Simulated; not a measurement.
`[F][Zn][BH][SiH3]` + `C[SiH2][TeH]` → `C[SiH2][Te][SiH3]` + `[BH2][Zn][F]` at 600 K and 1 bar (cleavage of the Si–B bond).

Computed with an electronic-structure code on PBE0-D4/def2-TZVP structures; ΔE is electronic, products minus reactants. CCSD(T)/CBS adds triple-zeta CCSD(T) − MP2 to the extrapolated MP2 energy (def2 sets, frozen cores). Elements past krypton have def2 core potentials. For Te outer-core shells are correlated without core-valence functions, which leaves a few kJ/mol of doubt a bond. Scalar relativity is left out up to krypton. Each species was taken in one conformer, which may not be the lowest.

```tsv
species	CCSD(T)/CBS energy (Eh)	H − E (kJ/mol)	S (J/(mol·K))
`[F][Zn][BH][SiH3]`	-2194.43736	157.6	438.7
`C[SiH2][TeH]`	-598.49179	212.5	414.1
`C[SiH2][Te][SiH3]`	-888.79691	281.4	511.4
`[BH2][Zn][F]`	-1904.16040	93.4	334.4
```

H − E and S are ideal-gas, rigid-rotor, harmonic terms from PBE0-D4/def2-TZVP, for one conformer and one mirror image of each species. 1 Eh = 2625.50 kJ/mol, R = 8.31446 J/(mol·K).

Question: By hand: ΔE, ΔH, ΔS and ΔG.

Answer: ΔE = (-888.79691) + (-1904.16040) − (-2194.43736) − (-598.49179) = -0.02816 Eh = -73.9 kJ/mol. Δ(H − E) = 281.4 + 93.4 − 157.6 − 212.5 = 4.7, so ΔH = -69.2 kJ/mol. ΔS = 511.4 + 334.4 − 438.7 − 414.1 = -7.0 J/(mol·K). ΔG = -69.2 − 600 × (-7.0)/1000 = -65.0 kJ/mol.

Question: By hand: the equilibrium constant, and the temperature at which ΔG would vanish if ΔH and ΔS stayed fixed.

Answer: log₁₀ K = −ΔG/(RT ln 10) = 5.7. ΔG = 0 at ΔH/ΔS = 9886 K, far beyond where these terms or the molecules hold.

The number of gas molecules stays the same, so ΔS is small and ΔH decides. A doubt of 5 kJ/mol in ΔE shifts log₁₀ K by 0.4 here. Other conformers and mirror images would add mixing entropy, several J/(mol·K) or more a flexible species. Modes under 60 cm⁻¹, often nearly free rotors, make the harmonic entropy too high. These are equilibria of isolated gas molecules and say nothing of rates. Largest T1 diagnostic: 0.016 (customary marks: 0.02 for closed shells, 0.045 for open ones).

Wall times of runs on species here (5 to 12 atoms): PBE0-D4/def2-TZVP relaxation (4 runs), 10 to 82 s each; PBE0-D4/def2-TZVP vibrational analysis (4 runs), 37 s to 2.9 min each. They ran on 2 to 4 threads of Arm Neoverse N1 or Arm Neoverse V2 (where recorded). Some hosts were shared, so the times are rough. The program was a development build.
